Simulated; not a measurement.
The numbers below are computed, except where a source is named.
All-electron atom: Ts0.6+ in [Rn] 5f14 6d10 7s2 7p(1/2: 2, 3/2: 2.4) (fractional occupations, a model configuration). Level of theory: Dirac Kohn-Sham, PBE, spin-unpolarised, spherical densities, finite nucleus; Fermi nuclear charge, rms radius 6.13 fm (estimated from 0.836 A^(1/3) + 0.57 fm) (a radial shooting solver on a logarithmic mesh with Libxc functionals).

Normalised radial functions P(r) = r R(r) (large component), r in bohr:

```
   r/bohr * 6d3/2 (the largest magnitude, 1.01, reaches the edge; | marks zero)
 0.001306                             *
 0.001799                             *
 0.002477                             *
 0.003412                             *
 0.004698                             *
  0.00647                             *
 0.008839                             *
  0.01217                             |*
  0.01676                             | *
  0.02308                             |  *
  0.03179                             |    *
  0.04378                             |      *
  0.06029                             |       *
  0.08237                             |    *
   0.1134                            *|
   0.1562                    *        |
   0.2151                     *       |
   0.2962                             |   *
    0.408                             |             *
   0.5573                             |      *
   0.7675                *            |
    1.057  *                          |
    1.456     *                       |
    2.005                *            |
     2.76                         *   |
    3.771                            *|
    5.194                             *
    7.152                             *
    9.849                             *
```

6d3/2: eigenvalue -38.009 eV, 3 radial nodes at r = 0.108, 0.274, 0.630 bohr, <r> = 1.31 bohr, 90 % of the charge inside 1.91 bohr.

The run behind this took 0.2 s of wall time on one thread (processor not recorded).
